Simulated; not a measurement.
Md II, configuration [Rn] 5f12 6d0.5 7s1 7p0.5 (fractional occupations, a model configuration). Calculated with a radial shooting solver on a logarithmic mesh with Libxc functionals: scalar-relativistic Kohn-Sham, PBE, spin-polarised, spherical densities, point nucleus; open shells are filled with parallel spins first (spin-orbit coupling, left out, can overturn this in heavy ions).

Normalised radial functions P(r) = r R(r), r in bohr:

```
   r/bohr * 5f up, o 5f down (the largest magnitude, 1.06, reaches the edge; | marks zero, & curves that meet)
 0.000689                             &
0.0008085                             &
0.0009565                             &
 0.001122                             &
 0.001317                             &
 0.001558                             &
 0.001828                             &
 0.002146                             &
 0.002538                             &
 0.002979                             &
 0.003524                             &
 0.004135                             &
 0.004852                             &
  0.00574                             &
 0.006736                             &
 0.007905                             &
 0.009351                             &
  0.01097                             &
  0.01298                             &
  0.01523                             &
  0.01788                             &
  0.02115                             &
  0.02482                             &
  0.02936                             &
  0.03445                             &
  0.04043                             |&
  0.04782                             |&
  0.05612                             | &
  0.06586                             |  &
   0.0779                             |   &
  0.09142                             |     &
   0.1081                             |       &
   0.1269                             |         &
   0.1489                             |           &
   0.1762                             |             &
   0.2067                             |             &
   0.2426                             |            &
    0.287                             |        &
   0.3368                             |  &
   0.3984                        o*   |
   0.4675                 &           |
   0.5487         &                   |
    0.649    &                        |
   0.7616  &                          |
    0.901   &                         |
    1.057     &                       |
    1.241         &                   |
    1.468             o*              |
    1.722                 o*          |
    2.021                     &       |
    2.391                        &    |
    2.806                          &  |
    3.319                           & |
    3.895                            &|
    4.571                             &
    5.407                             &
    6.345                             &
    7.446                             &
    8.809                             &
    10.34                             &
    12.23                             &
    14.35                             &
```

5f up: eigenvalue -19.190 eV, 1 radial node at r = 0.363 bohr, <r> = 1.04 bohr, 90 % of the charge inside 1.66 bohr. 5f down: eigenvalue -17.854 eV, 1 radial node at r = 0.363 bohr, <r> = 1.04 bohr, 90 % of the charge inside 1.66 bohr.

Timing: the run behind this took 0.43 s (wall time) on one thread (processor not recorded).
